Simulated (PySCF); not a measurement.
**Electric field gradients and quadrupole coupling constants**

Compound: Ti(SMe)4, C4H12S4Ti (singlet state).
Structure used (PBE0-D3(BJ)/def2-SVP), in Å, numbered top down from 1:
```xyz
21
C4H12S4Ti angstrom
Ti     0.106    0.131   -0.008
S      0.095   -0.119    2.256
C      0.319   -1.920    2.448
H      0.997   -2.321    1.685
H     -0.651   -2.430    2.377
H      0.751   -2.096    3.443
S      2.244    0.005   -0.704
C      2.096    0.374   -2.488
H      1.599   -0.457   -3.006
H      3.112    0.496   -2.886
H      1.520    1.297   -2.643
S     -0.899    1.933   -0.912
C     -0.033    2.817    0.431
H     -0.758    3.234    1.143
H      0.591    3.613    0.005
H      0.656    2.162    1.013
S     -0.830   -1.655   -0.995
C     -2.515   -1.308   -0.368
H     -2.511   -0.537    0.419
H     -2.923   -2.236    0.056
H     -3.151   -0.967   -1.196
```

Field gradients from the PBE0/pcSseg-1 (pcSseg-2 on Ti) density (PySCF, non-relativistic), principal values in atomic units, ordered |Vxx| ≤ |Vyy| ≤ |Vzz|:

| atom | Vxx | Vyy | Vzz |
| --- | --- | --- | --- |
| S2 | -0.9152 | -1.0316 | 1.9468 |
| S7 | -0.9295 | -0.9853 | 1.9147 |
| S12 | -0.9482 | -1.2505 | 2.1987 |
| S17 | -0.9707 | -1.0659 | 2.0366 |

Q: Find the asymmetry η = (Vxx − Vyy)/Vzz and the couplings χ = eQV/h (234.96 MHz × Q in barn × V in au), with Q(33S) = −0.0678 b.

A: 
```tsv
atom	environment	nucleus	η	χzz (MHz)	χxx (MHz)	χyy (MHz)
S2	sulfur bonded to C and Ti	33S	0.06	-31.01	14.58	16.43
S7	sulfur bonded to C and Ti	33S	0.03	-30.50	14.81	15.70
S12	sulfur bonded to C and Ti	33S	0.14	-35.03	15.11	19.92
S17	sulfur bonded to C and Ti	33S	0.05	-32.44	15.46	16.98
```

The gradient is axial or nearly so (η below 0.05) at S7. The tensor is traceless: Vxx + Vyy + Vzz = 0.

Q: What is Vzz at S7 in SI units (1 au = 9.71736 × 10²¹ V/m²)?

A: 1.9147 au = 18.606 × 10²¹ V/m².

Q: What couplings would deuterons (Q(2H) = 0.00286 b) have in place of the hydrogens, at this geometry?

A: 
| atom | bonded to | bond length (Å) | Vzz (au) | η | χzz (kHz) |
| --- | --- | --- | --- | --- | --- |
| H4 | C3 | 1.097 | 0.2909 | 0.06 | 195 |
| H5 | C3 | 1.099 | 0.2929 | 0.04 | 197 |
| H6 | C3 | 1.099 | 0.2918 | 0.04 | 196 |
| H9 | C8 | 1.098 | 0.2906 | 0.04 | 195 |
| H10 | C8 | 1.099 | 0.2928 | 0.05 | 197 |
| H11 | C8 | 1.098 | 0.2883 | 0.04 | 194 |
| H14 | C13 | 1.098 | 0.2916 | 0.02 | 196 |
| H15 | C13 | 1.098 | 0.2924 | 0.03 | 196 |
| H16 | C13 | 1.114 | 0.2579 | 0.16 | 173 |
| H19 | C18 | 1.101 | 0.2821 | 0.09 | 190 |
| H20 | C18 | 1.099 | 0.2928 | 0.03 | 197 |
| H21 | C18 | 1.098 | 0.2926 | 0.03 | 197 |

Geometry: PBE0-D3(BJ)/def2-SVP; no solvent, vibrations or thermal averaging. These gradients aren't converged with respect to the basis.

The PBE0/pcSseg-1 Ti:pcSseg-2 NMR shielding run behind this (21 atoms in its input) took 60 s of wall time on 2 threads of Intel Xeon 6975P-C, with a peak memory of 2.4 GiB. The host was shared, so the time is rough.
